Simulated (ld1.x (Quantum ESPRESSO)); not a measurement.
The numbers below are computed, except where a source is named.
# Hardness and transferability of assorted potentials

Generated with ld1.x 7.5 (TM, RRKJ, ultrasoft, PAW), atompaw 4.2 or ONCVPSP 4.0.1. The cutoff is in Ry: for ld1.x and atompaw files where the sum of valence levels is converged to 10 mRy in a Bessel basis, for ONCV files where the hardest occupied wave has 1 mHa per electron of residual kinetic energy. The error is the largest all-electron minus pseudo excitation energy over each file’s own test configurations (ionisations up to +4, promotions, holes and added fractions of an electron), all of which were solved. The labels leave out finer settings (local radius, basis sizes, second energies), which also bear on the numbers. Spin-polarised tests are not counted. The rows are a selection from randomly drawn settings: files with unsolved tests, undetermined cutoffs or missed reference levels are left out.

A true bound ghost makes a file unfit for plane-wave use even where its test errors are small: the radial tests pick states by their node count and pass the ghost by.

| element | potential | cutoff (Ry) | largest error (meV) | bound ghosts |
| --- | --- | --- | --- | --- |
| B | TM, LDA (PZ), non-relativistic, rc 1.10/2.05 (sp), local s, core correction no, reference 2s2 2p0 | 25 | +89 | none |
| N | ultrasoft, PBE, scalar-relativistic, rc 1.15/1.25/1.05 (spd), local smoothed, core correction no, reference 2s1.75 2p3.25 | 45 | +650 | none |
| P | PAW, PW91, non-relativistic, rc 1.40/1.45 (sp), local smoothed, core correction yes, reference 3s2 3p2.5 | 18 | -33 | none |
| Rh | TM, LDA (PZ), non-relativistic, rc 2.20/1.85/1.45/2.30 (spdf), local d, core correction yes, reference 4p6 4d8 5s1 5p0 | 60 | +53 | s |
| Pt | TM, PBE, fully relativistic, rc 1.85/2.95/1.85 (spd), local p, core correction no, reference 5d9 6s1 6p0 | 40 | -1176 | none |
| U | TM, PBEsol, scalar-relativistic, rc 3.35/1.75/3.60/1.95 (spdf), local s, core correction yes, reference 5f3 6p6 6d1 7s2 7p0 | 80 | -499 | none |

Q: Fill in the row for Ta: TM, PBE, fully relativistic, rc 2.10/3.65/2.25 (spd), local s, core correction yes, reference 5d3 6s1 6p0.

A: cutoff 30 Ry, largest error -218 meV, bound ghosts: none.

Q: Fill in the row for Re: RRKJ, PBEsol, scalar-relativistic, rc 2.40/2.75/2.10 (spd), local smoothed, core correction yes, reference 5d5 6s1 6p0.

A: cutoff 30 Ry, largest error -109 meV, bound ghosts: s.

Timing: 8 timed runs behind this took 0.54 to 3.7 s of wall time each (median 1.5 s), on one thread (processor not recorded).
